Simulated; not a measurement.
Q: These are the eigenvalues of the occupied orbitals of an atom or ion with whole-number occupations (hartree). Method: Dirac Kohn-Sham, LDA (Slater exchange, Perdew-Wang correlation), spin-unpolarised, spherical densities, finite nucleus; Fermi nuclear charge, rms radius of each element as measured or else 0.836 A^(1/3) + 0.57 fm; computed with a radial shooting solver on a logarithmic mesh with Libxc functionals.

1s1/2: -6372.611
2s1/2: -1273.600
2p1/2: -1239.097
2p3/2: -914.8796
3s1/2: -338.9675
3p1/2: -322.2221
3p3/2: -244.5049
3d3/2: -218.0830
3d5/2: -204.1846
4s1/2: -96.01873
4p1/2: -87.93003
4p3/2: -66.11387
4d3/2: -53.42235
4d5/2: -49.76320
4f5/2: -33.05217
4f7/2: -31.99241
5s1/2: -25.36323
5p1/2: -21.82514
5p3/2: -15.74339
5d3/2: -10.57288
5d5/2: -9.69538
6s1/2: -5.89278
6p1/2: -4.69224
5f5/2: -3.72809
5f7/2: -3.56146
6p3/2: -3.52862
6d3/2: -2.14021

Which element is it, and in what charge state? The configuration may be excited. Open shells, if any, fill j = l - 1/2 first.

A: Z = 108, hassium, charge +5: Hs5+ in [Rn] 5f14 6d3. The list shows which subshells hold electrons but not how many an open one holds; the 1s level, -6372.6 hartree, gives Z - s = 112.9 by -(Z - s)^2/2, which with screening and relativity narrows Z to a few neighbours, and the depths of the outer levels then fix element, charge and occupations together.

Cost: the calculation behind this took 5.4 s on one thread (processor not recorded).
